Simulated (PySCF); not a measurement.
```xyz
15

C     -1.9459    -0.6185     0.0462
C     -1.9578     0.7868    -0.0111
C     -0.7751     1.5184    -0.0537
C      0.4072     0.7886    -0.0366
O      1.6627     1.2955    -0.0708
C      2.5114     0.2372    -0.0367
C      1.8534    -0.9490     0.0189
C      0.4518    -0.6167     0.0204
C     -0.7537    -1.3318     0.0625
H     -2.8955    -1.1574     0.0784
H     -2.9145     1.3141    -0.0224
H     -0.7642     2.6084    -0.0984
H      3.5702     0.4848    -0.0581
H      2.3054    -1.9373     0.0544
H     -0.7554    -2.4231     0.1071
```

Charge 0, multiplicity 1.

Problem. Give the Mulliken and meta-Löwdin atomic charges from PBE0-D3(BJ)/def2-TZVP // PBE0-D3(BJ)/def2-SVP (PySCF).

Solution. 
```
atom  Mulliken (e)  meta-Löwdin (e)
----  ------------  ---------------
C1           -0.11            -0.14
C2           -0.10            -0.13
C3           -0.25            -0.15
C4            0.21             0.19
O5           -0.20            -0.25
C6            0.04             0.06
C7           -0.27            -0.20
C8            0.14            -0.03
C9           -0.21            -0.13
H10           0.12             0.12
H11           0.12             0.12
H12           0.12             0.13
H13           0.14             0.14
H14           0.13             0.14
H15           0.12             0.12
```
